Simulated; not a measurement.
Input (CCSD(T)/6-31G*):

Input:
```yaml
crystal:
  periodic: [false, false, false]
  atoms:
    - {symbol: Cl, position_ang: [-0.00000000, -0.00000000, -1.45740920]}
    - {symbol: Br, position_ang: [0.00000000, 0.00000000, 0.70788447]}
basis:
  gaussian:
    orbitals: 6-31G*
magnetization: {spin_polarized: false}
correlation: {method: ccsd_t, electrons: outside_noble_gas}
```

Output:

```
Functional definition: HF
integrals: 0.02 GiB planned
495 factors; integrals over basis functions are off by at most 8.3e-4 eV
mean field: 0.15 GiB planned
mean field evaluation 1: about -82492.4763 eV, gradient 1.1e1 eV
mean field evaluation 2: about -82492.4938 eV, gradient 1.1e1 eV
mean field evaluation 4: about -82492.8261 eV, gradient 8.7e-1 eV
mean field evaluation 8: about -82492.8292 eV, gradient 9.8e-4 eV
mean field evaluation 16: about -82492.8292 eV, gradient 5.1e-2 eV
mean field -82492.82918926 eV, -3031.5555570575 hartree, gradient 6.6e-6 eV, S^2 0.000000; 0 other end points of the search recorded, 0 dependent functions left out
19 core orbitals not correlated
reference -82492.82918926 eV, -3031.5555570575 hartree; 7, 7 occupied and 28, 28 virtual orbitals, 495 factors
second order -6.64604198 eV of doubles, -0.00000000 eV of singles
coupled cluster: 0.07 GiB planned
cycle   1  -7.13496927 eV  change   -4.9e-1 eV  update   5.2e-2
cycle   2  -7.30791535 eV  change   -1.7e-1 eV  update   1.7e-2
cycle   3  -7.32314731 eV  change   -1.5e-2 eV  update   4.9e-3
cycle   4  -7.32284217 eV  change    3.1e-4 eV  update   1.6e-3
cycle   5  -7.32267548 eV  change    1.7e-4 eV  update   5.3e-4
cycle   6  -7.32263334 eV  change    4.2e-5 eV  update   1.8e-4
cycle   7  -7.32266551 eV  change   -3.2e-5 eV  update   6.3e-5
cycle   8  -7.32266848 eV  change   -3.0e-6 eV  update   1.8e-5
cycle   9  -7.32266799 eV  change    4.8e-7 eV  update   5.6e-6
perturbative correction -0.18269668 eV, -0.0067139793 hartree
Total energy: -82500.33455394 eV, -3031.8313741221 hartree
```
